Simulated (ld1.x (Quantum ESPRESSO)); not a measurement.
**How hard is this Mg (Z = 12) TM potential?**

```
Element                 : magnesium
Generator               : ld1.x (Quantum ESPRESSO) 7.5
Type                    : norm-conserving Troullier–Martins (Kleinman–Bylander form)
Functional              : LDA (PZ)
Relativity              : scalar-relativistic
Frozen core             : [He]
Valence charge          : 10
Reference configuration : 2s2 2p6 3s2 3p0
Partial waves           : 2p (bound): rc 0.75 bohr; 2s (bound): rc 0.55 bohr
Local potential         : the s channel
Core correction         : Bessel-smoothed model core inside 0.30 bohr
```

Occupied shells without a wave of their own: 3s. They enter only through the test configuration that unscreens the potential, and ld1.x also counts them in the model core charge.

The pseudo-atom Hamiltonian at the reference potential is diagonalised in spherical Bessel functions j_l(qr) that vanish at 20 bohr, with q² up to the cutoff. All-electron valence levels (Ry): 2p -3.4335, 3p -0.1012, 2s -5.8273, 3s -0.3519.

Question: How do the lowest levels (Ry) of each channel move with the cutoff, and are there ghosts?

Answer:

| cutoff (Ry) | p #1 | p #2 | p #3 | s #1 | s #2 | d #1 | f #1 | f #2 | Σ f·Δε (mRy) |
| --- | --- | --- | --- | --- | --- | --- | --- | --- | --- |
| 8 | -0.4950 | 0.0062 | 0.0947 | -4.3488 | -0.2524 | 0.0550 | 0.1095 | 0.2323 | 20782.9 |
| 25 | -1.2329 | -0.0323 | 0.0671 | -5.3348 | -0.3251 | 0.0549 | 0.1095 | 0.2323 | 14238.5 |
| 50 | -2.0048 | -0.0604 | 0.0565 | -5.4026 | -0.3288 | 0.0549 | 0.1095 | 0.2323 | 9463.9 |
| 100 | -2.9908 | -0.0893 | 0.0489 | -5.6944 | -0.3445 | 0.0549 | 0.1095 | 0.2323 | 2932.8 |
| 180 | -3.4076 | -0.1003 | 0.0465 | -5.8154 | -0.3517 | 0.0549 | 0.1095 | 0.2323 | 175.7 |
| 400 | -3.4333 | -0.1010 | 0.0464 | -5.8257 | -0.3522 | 0.0549 | 0.1095 | 0.2323 | 0.0 |

Result: no extra level below or beside the all-electron valence levels (p, s, d, f tested); 10 mRy is reached at over 300 Ry and 1 mRy at over 300 Ry.

ld1.x takes every shell without a wave as core, so the model core holds the 3s electrons as well and exchange and correlation see them twice. This cancels in the reference configuration, but the file is broken for other ones, and its errors say nothing about a proper core correction. Its largest configuration-test error is -1102 meV.

Time and hardware: the run behind this took 1.3 s of wall time on one thread (processor not recorded).
